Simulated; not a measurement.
The cluster AlGa₅. Total charge 0; singlet. Geometry PBE-D4/def2-SVP, basis def2-TZVP.

```xyz
6

Al   -0.485    0.912   -1.888
Ga   -0.186   -1.198    1.575
Ga    1.230   -1.183   -0.503
Ga   -1.598   -1.222   -0.648
Ga    1.417    1.315   -0.205
Ga   -0.378    1.376    1.669
```

| run | HOMO (eV) | LUMO (eV) |
| --- | --- | --- |
| A | -5.04 | -3.51 |
| B | -5.07 | -3.87 |
| C | -4.62 | -4.06 |
| D | -5.26 | -3.47 |
| E | -4.84 | -4.10 |

B3LYP takes the VWN-RPA correlation. Another isomer (singlet) lies 0.08 eV lower at PBE0-D4/def2-TZVP; other spin states weren't run for this one.

Problem. The runs used B3LYP, PBE, PBE0, r2SCAN, r2SCANh. Estimate which is which.

Solution. A B3LYP (20 % exact exchange); B r2SCANh (10 % exact exchange); C PBE (0 % exact exchange); D PBE0 (25 % exact exchange); E r2SCAN (0 % exact exchange). Exact exchange lowers occupied and raises empty levels; among semilocal functionals meta-GGAs tend to open the gap a little, and such runs are hard to tell apart. The gap grows from 0.56 eV (PBE) to 1.79 eV (PBE0). The restricted singlet is unstable towards broken spin symmetry in Hartree–Fock (as tested in another run); at B3LYP-D4/def2-TZVP, r2SCANh-D4/def2-TZVP, PBE-D4/def2-TZVP, PBE0-D4/def2-TZVP and others this wasn't settled.

Timing: 5 timed runs behind this (inputs of 6 atoms) took 5.5 to 19 s of wall time each (median 14 s), on 4 threads of Arm Neoverse V2. Of these: PBE-D4/def2-TZVP single point, 5.5 s; B3LYP-D4/def2-TZVP single point, 14 s; PBE0-D4/def2-TZVP single point, 18 s; r2SCANh-D4/def2-TZVP single point, 19 s. This isn't a like-for-like benchmark. The hosts were shared, and the program was a development build.
